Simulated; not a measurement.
Computed with an electronic-structure code on PBE0-D4/def2-TZVP structures; ΔE is electronic, products minus reactants. CCSD(T)/CBS is the MP2 limit (def2-TZVPP, def2-QZVPP) plus CCSD(T) − MP2 in def2-TZVPP, frozen cores. Functionals use def2-TZVPP. For Se outer-core shells are correlated without core-valence functions, which leaves a few kJ/mol of doubt a bond. Scalar relativity is left out up to krypton. Each species was taken in one conformer, which may not be the lowest. Close contacts that the SMILES don't draw, and that count in the energies: Se···B 2.27 Å in `BC(N)=[Se]`.

Reaction (formal exchange of groups at a B–C bond): `BC(N)=[Se]` + `CCCF` → `BC(F)CC` + `NC=[Se]`

CCSD(T)/CBS gives +16.5 kcal/mol.

**Question.** Another level gave +18.9 kcal/mol. Which?
A. HF/def2-TZVPP
B. PBE/def2-TZVPP
C. r2SCAN-D4/def2-TZVPP
D. CCSD/def2-TZVPP

**Answer.** C. r2SCAN-D4 18.9, CCSD/def2-TZVPP 15.8, PBE 20.1, HF/def2-TZVPP 10.2 kcal/mol.

Largest T1 diagnostic among the species: 0.018.

From PBE to PBE0 (25 % exact exchange), in def2-TZVPP and without D4, ΔE moves by −1.1 kcal/mol. In def2-TZVPP, CCSD(T) changes the Hartree–Fock value by +6.8 kcal/mol (the triples alone add +1.1 kcal/mol) and MP2 changes it by +8.1 kcal/mol.

CCSD(T)/CBS has its own doubt, a few kJ/mol and more with outer-core shells, so smaller differences from it don't rank the levels.

Wall times of runs on species here (6 to 13 atoms): PBE0-D4/def2-TZVPP single point (4 runs), 1.7 to 2.8 s each; MP2/def2-QZVPP single point (4 runs), 12 to 29 s each; PBE0-D4/def2-TZVP relaxation (4 runs), 10 to 44 s each; PBE0-D4/def2-TZVP vibrational analysis (3 runs), 59 to 93 s each. They ran on 2 to 4 threads of various Arm Neoverse and Intel Xeon processors. The hosts were shared with other jobs. The program was a development build.
